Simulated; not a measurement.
Starting geometry of a relaxation: CH6Cl2Si2 (intended: SMILES C[Si]([SiH3])(Cl)Cl), H6 moved onto Si3.

```xyz
11

C     -1.9173    -0.7196    -0.1317
Si    -0.6406     0.6414    -0.1583
Si     1.3482    -0.1984     0.4095
Cl    -1.1813     2.1344     1.2058
Cl    -0.5283     1.4577    -2.0826
H      1.1798     0.4933    -0.8766
H     -1.6288    -1.5108    -0.8538
H     -1.9747    -1.1524     0.8881
H      2.3538     0.8740     0.3885
H      1.7240    -1.2475    -0.5496
H      1.2653    -0.7721     1.7607
```
Charge 0, spin multiplicity 1.

Task: What does the optimisation end at, by B3LYP (VWN5)-D3(BJ)/def2-TZVP, restricted?

Result: After 17 energy evaluations the energy has fallen by 70.8 kcal/mol and it ends as a complex of CH2Cl2Si + H4Si (closest contact Si2···H6 2.9 Å), SMILES C=[Si](Cl)Cl.[SiH4]. Against the start: No longer counted as bonds: Si2–Si3 (2.23 → 3.67 Å). The end point (C1): very flat minimum (lowest mode 16 cm⁻¹; its symmetry is not resolved).

Final geometry:
```xyz
11

C     -1.7159    -0.8513    -0.1494
Si    -1.5180     0.7927    -0.4626
Si     1.9078    -0.2065     0.4127
Cl    -1.5390     2.2422     0.9555
Cl    -1.2140     1.5867    -2.3037
H      1.3529     0.9928    -0.2616
H     -1.6970    -1.5772    -0.9498
H     -1.8800    -1.2097     0.8569
H      3.3497     0.0282     0.6709
H      1.7476    -1.3838    -0.4658
H      1.2061    -0.4141     1.6969
```

Another start of this set ends 56.8 kcal/mol lower at this level (the intended structure, SMILES C[Si]([SiH3])(Cl)Cl; Cs). Distances between the pieces and their soft modes are only loosely converged. Bonds are judged by distance (1.2 times the sum of covalent radii, 1.32 for bridging hydrogen, 1.5 where pieces are held stiffly; atoms across a flat four-ring of two O, N, S or halogen bridges, and doubly bridged s-block atoms, are not joined).
